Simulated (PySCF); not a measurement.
Structure with atom numbers: `[F:1][SiH2:2][C:3]#[C:4][C@H:5]([SiH3:6])[CH:7]1[CH2:8][CH2:9][CH2:10]1`; H(Xn) means a hydrogen on atom n. Ha(C8), Ha(C9), Ha(C10) are cis to C5 on the ring; Ha(Si2) is pro-R; Hb(Si2) is pro-S; Hb(C8), Hb(C9), Hb(C10) are trans to C5 on the ring.

[PySCF 2.14: σ from GIAO-PBE0/pcSseg-1; geometry from GFN2-xTB; a single conformation; no solvent; averaged over atoms made equivalent by symmetry, fast rotation or ring inversion; no relativistic terms]

**Question.** Predict the 2D correlation tables (HSQC, COSY, HMBC).

**Answer.** 

HSQC (one-bond C–H):
| δH | δC |
| --- | --- |
| 2.60 (Hb(C10)) | 30.7 (C10) |
| 2.47 (H(C7)) | 36.9 (C7) |
| 2.25 (Hb(C8)) | 28.7 (C8) |
| 2.01 (Hb(C9)) | 15.9 (C9) |
| 1.94 (H(C5)) | 26.6 (C5) |
| 1.93 (Ha(C10)) | 30.7 (C10) |
| 1.89 (Ha(C9)) | 15.9 (C9) |
| 1.62 (Ha(C8)) | 28.7 (C8) |

COSY cross peaks (H two or three bonds apart, from the bond graph; peaks can be absent where the dihedral angle is near 90°):
| δH | δH |
| --- | --- |
| 5.16 (Hb(Si2)) | 5.14 (Ha(Si2)) |
| 3.88 (H(Si6)) | 1.94 (H(C5)) |
| 2.60 (Hb(C10)) | 2.47 (H(C7)) |
| 2.60 (Hb(C10)) | 2.01 (Hb(C9)) |
| 2.60 (Hb(C10)) | 1.93 (Ha(C10)) |
| 2.60 (Hb(C10)) | 1.89 (Ha(C9)) |
| 2.47 (H(C7)) | 2.25 (Hb(C8)) |
| 2.47 (H(C7)) | 1.94 (H(C5)) |
| 2.47 (H(C7)) | 1.93 (Ha(C10)) |
| 2.47 (H(C7)) | 1.62 (Ha(C8)) |
| 2.25 (Hb(C8)) | 2.01 (Hb(C9)) |
| 2.25 (Hb(C8)) | 1.89 (Ha(C9)) |
| 2.25 (Hb(C8)) | 1.62 (Ha(C8)) |
| 2.01 (Hb(C9)) | 1.93 (Ha(C10)) |
| 2.01 (Hb(C9)) | 1.89 (Ha(C9)) |
| 2.01 (Hb(C9)) | 1.62 (Ha(C8)) |
| 1.93 (Ha(C10)) | 1.89 (Ha(C9)) |
| 1.89 (Ha(C9)) | 1.62 (Ha(C8)) |

HMBC (two and three bonds, from the bond graph):
| δH | δC |
| --- | --- |
| 5.16 (Hb(Si2)) | 120.0 (C4), 83.8 (C3) |
| 5.14 (Ha(Si2)) | 120.0 (C4), 83.8 (C3) |
| 3.88 (H(Si6)) | 120.0 (C4), 36.9 (C7), 26.6 (C5) |
| 2.60 (Hb(C10)) | 36.9 (C7), 28.7 (C8), 26.6 (C5), 15.9 (C9) |
| 2.47 (H(C7)) | 120.0 (C4), 30.7 (C10), 28.7 (C8), 26.6 (C5), 15.9 (C9) |
| 2.25 (Hb(C8)) | 36.9 (C7), 30.7 (C10), 26.6 (C5), 15.9 (C9) |
| 2.01 (Hb(C9)) | 36.9 (C7), 30.7 (C10), 28.7 (C8) |
| 1.94 (H(C5)) | 120.0 (C4), 83.8 (C3), 36.9 (C7), 30.7 (C10), 28.7 (C8) |
| 1.93 (Ha(C10)) | 36.9 (C7), 28.7 (C8), 26.6 (C5), 15.9 (C9) |
| 1.89 (Ha(C9)) | 36.9 (C7), 30.7 (C10), 28.7 (C8) |
| 1.62 (Ha(C8)) | 36.9 (C7), 30.7 (C10), 26.6 (C5), 15.9 (C9) |

δ = σ(ref) − σ, references computed at the same level: TMS for 1H (σ = 31.72 ppm), 13C (σ = 186.93 ppm).

Short H···H contacts in this conformer between protons four or more bonds apart (candidates for NOE cross peaks, intensity ∝ r⁻⁶): H(C5)···Ha(C8) 2.50 Å, H(C5)···Ha(C10) 2.51 Å, H(Si6)···Ha(C8) 2.78 Å.

Shifts are as computed. Against solution values, carbons near 30 ppm lie about +3 ppm off and those near 130 ppm about +5 ppm. Of 1211 compounds with measured shifts, 218 miss one by over three times the rms of a fit or turn the order of signals round; such compounds aren't used in these exercises.

Timing: the PBE0/pcSseg-1 NMR shielding run behind this (23 atoms in its input) needed 2.3 min of wall time on one thread of Arm Neoverse N1, with a peak memory of 1.1 GiB. The host was shared with other jobs.
